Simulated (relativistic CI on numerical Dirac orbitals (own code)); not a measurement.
## Electric-dipole lines of Sg¹⁰²⁺

Calculated at this level of theory: Dirac-Coulomb-Breit CI, separate exchange-only KLI orbitals for each configuration, model QED, unscaled Slater integrals (own radial code, finite nucleus).

Configuration list (outside the closed core 1s2): 2s², 2s2p, 2p², 2p3s, 2p3p, 2s3s, 2s3p, 2s3d, 2s4s, 2s4p, 2s4d, 2s4f, 3s², 3s3p, 3p². Levels of other configurations are missing.

| λ vac (nm) | Lower | Upper | A (s⁻¹) | E lower (10³ cm⁻¹) | E upper (10³ cm⁻¹) |
| --- | --- | --- | --- | --- | --- |
| 0.04215 | 2s2p ³P°0 [2] | 2s3d ³D1 [21] | 5.25e+15 | 2561 | 239825 |
| 0.04220 | 2s2p ³P°1 [3] | 2s3d ³D2 [22] | 8.03e+15 | 2888 | 239842 |
| 0.04342 | 2s2p ³P°2 [5] | 2s4d ³D3 [39] | 2.40e+15 | 71253 | 301576 |
| 0.04546 | 2s2p ³P°2 [5] | 2p3p ³D2 [33] | 2.19e+15 | 71253 | 291232 |
| 0.04566 | 2s² ¹S0 [1] | 2s3p ³P°1 [13] | 2.85e+15 | 0 | 218988 |
| 0.04572 | 2s2p ¹P°1 [6] | 2p3p ³D2 [33] | 2.17e+15 | 72495 | 291232 |
| 0.04575 | 2s2p ³P°1 [3] | 2p3p ³D1 [17] | 2.92e+15 | 2888 | 221484 |
| 0.05778 | 2s2p ³P°2 [5] | 2s3d ³D3 [25] | 7.26e+15 | 71253 | 244312 |
| 0.05813 | 2s2p ¹P°1 [6] | 2s3d ¹D2 [26] | 6.50e+15 | 72495 | 244514 |
| 0.12395 | 2s3p ³P°1 [13] | 2s4d ³D2 [38] | 4.91e+14 | 218988 | 299664 |
| 0.13725 | 2s2p ³P°2 [5] | 2p² ³P2 [9] | 4.79e+14 | 71253 | 144111 |
| 0.13793 | 2s2p ³P°0 [2] | 2p² ³P1 [7] | 3.17e+14 | 2561 | 75062 |
| 0.13794 | 2s² ¹S0 [1] | 2s2p ¹P°1 [6] | 6.24e+14 | 0 | 72495 |
| 0.13806 | 2s3s ³S1 [11] | 2p3s ³P°2 [27] | 4.66e+14 | 217899 | 290329 |
| 0.13838 | 2s2p ³P°1 [3] | 2p² ¹D2 [8] | 4.63e+14 | 2888 | 75154 |
| 0.13842 | 2s3p ³P°1 [13] | 2p3p ³D2 [33] | 4.69e+14 | 218988 | 291232 |
| 0.13878 | 2s3p ³P°2 [19] | 2p3p ³D3 [45] | 4.67e+14 | 239448 | 311506 |
| 0.13963 | 2s2p ¹P°1 [6] | 2p² ³P2 [9] | 4.56e+14 | 72495 | 144111 |
| 0.16096 | 2s3p ³P°2 [19] | 2s4d ³D3 [39] | 7.73e+14 | 239448 | 301576 |
| 0.16104 | 2s3p ¹P°1 [20] | 2s4d ¹D2 [40] | 6.96e+14 | 239554 | 301650 |
| 0.16169 | 2s3d ³D1 [21] | 2s4f ³F°2 [42] | 1.40e+15 | 239825 | 301672 |
| 0.16177 | 2s3d ³D2 [22] | 2s4f ³F°3 [41] | 1.55e+15 | 239842 | 301657 |
| 0.17170 | 2s3d ³D3 [25] | 2s4f ³F°4 [43] | 1.55e+15 | 244312 | 302554 |
| 0.17224 | 2s3d ¹D2 [26] | 2s4f ¹F°3 [44] | 1.46e+15 | 244514 | 302574 |
| 0.46407 | 2s3s ³S1 [11] | 2s3p ³P°2 [19] | 7.77e+13 | 217899 | 239448 |
| 0.46908 | 2p3s ³P°1 [16] | 2p3p ³D2 [23] | 7.33e+13 | 220969 | 242287 |
| 0.47221 | 2p3s ³P°2 [27] | 2p3p ³D3 [45] | 7.43e+13 | 290329 | 311506 |
| 0.47952 | 2s3p ³P°1 [13] | 2s3d ³D2 [22] | 4.88e+13 | 218988 | 239842 |
| 1.1249 | 2s4s ³S1 [29] | 2s4p ³P°2 [35] | 1.84e+13 | 290620 | 299509 |
| 1.1627 | 2s4p ³P°1 [31] | 2s4d ³D2 [38] | 1.48e+13 | 291064 | 299664 |

Terms are leading LS components. Brackets give the number of a level in order of energy, since labels repeat. The list gives strong lines, with weight on those to low levels, without lines whose two gauges differ by over a factor of 2.5, among the lowest 48 of 58 levels, so that lines to higher ones, which can be the strongest, are missing. Levels whose partners in the same complex of configurations lie outside the list can be far off, and so can their lines. Rates are taken at the computed energies, electric ones in the length gauge.

At this charge energies of transitions that change n are usually good to better than 1 %, and those within a shell (Δn = 0) to a few per cent.

LS names give the leading component of a level, which can be under half, so a name can repeat, a term be missing and a line seem to break the LS rules.

The run behind this took 1.1 s (wall time) on one thread (processor not recorded).
